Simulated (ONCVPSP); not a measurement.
Logarithmic derivatives: U (Z = 92), ONCV

U (Z = 92), optimised norm-conserving Vanderbilt (ONCV), made with ONCVPSP 4.0.1 (PBE, scalar-relativistic). Core [Xe] 4f14 5d10, reference 5f3 6s2 6p6 6d2 7s1. Waves: 6s+7s: rc 2.60 bohr, ncon 3, nbas 8, qcut 4.3 1/bohr, 2 projectors; 6p: rc 3.00 bohr, ncon 4, nbas 9, qcut 3.7 1/bohr, 2 projectors, debl 1.3 Ha; 6d: rc 3.50 bohr, ncon 5, nbas 10, qcut 4 1/bohr, 2 projectors, debl 0.7 Ha; 5f: rc 1.85 bohr, ncon 5, nbas 9, qcut 8.9 1/bohr, 2 projectors, debl 2.6 Ha. Local part: polynomial inside 1.40 bohr (lpopt 5, dvloc0 0 Ha). Core correction: polynomial model core, fcfact 0.45.

The phase is arctan(r·R′/R) of the radial function R(r), unwrapped; energies in Ha, scanned from -3 to 5 Ha. A pole is an energy at which the radial function vanishes at the test radius. The pseudo phase is shifted by a multiple of π to meet the all-electron one at the reference energy, and phase errors are pseudo minus all-electron; the curves can meet again beyond the range given. Levels narrower than the energy grid can be missing from the lists of poles. Where the grid stepped over a known ghost or core level, its pole and its step of π were put in at the level’s energy.

Q: For each channel, where are the poles, and over which energies does the pseudopotential scatter like the atom?

A:

| channel | radius (bohr) | reference energy (Ha) | poles, all-electron | poles, pseudo | unbroken range about the reference energy with phases within 0.05 rad | phase error 1 Ha above the reference energy (rad) |
| --- | --- | --- | --- | --- | --- | --- |
| s | 2.64 | -0.14 | -1.63, 2.25 | -2.09, -1.63, 2.17 | -2.1 to 3.2 | -0.002 |
| p | 3.05 | -0.83 | -0.71, 2.08 | -0.71, 1.15, 2.14 | below 1.1 | -0.001 |
| d | 3.54 | -0.07 | 0.20, 2.21 | 0.20, 2.15, 3.20 | below 2.6 | -0.002 |
| f | 1.88 | -0.09 | 0.48 | 0.48 | the whole range | +0.000 |

Note: ghosts flagged at negative energy: s at -56.9 eV; GHOST(+) flagged for p at 31.5 eV, d at 80.6 eV. A true bound ghost makes a file unfit for plane-wave use.

Phases in the f channel:

| E (Ha) | all-electron | pseudo |
| --- | --- | --- |
| -2.98 | 1.292 | 1.292 |
| -2.54 | 1.259 | 1.259 |
| -2.10 | 1.212 | 1.212 |
| -1.66 | 1.137 | 1.137 |
| -1.22 | 0.991 | 0.991 |
| -0.78 | 0.586 | 0.586 |
| -0.34 | -0.662 | -0.662 |
| 0.10 | -1.363 | -1.363 |
| 0.54 | -1.593 | -1.593 |
| 0.98 | -1.731 | -1.731 |
| 1.42 | -1.867 | -1.867 |
| 1.86 | -2.066 | -2.066 |
| 2.30 | -2.483 | -2.483 |
| 2.74 | -3.360 | -3.360 |
| 3.18 | -4.041 | -4.040 |
| 3.62 | -4.322 | -4.321 |
| 4.06 | -4.458 | -4.457 |
| 4.50 | -4.538 | -4.537 |
| 4.94 | -4.593 | -4.592 |

The phases are scanned on a grid, which can step over a narrow ghost, so a range of agreement may be shorter than given.

The ONCVPSP run behind this took 8.1 s of wall time on one thread (processor not recorded).
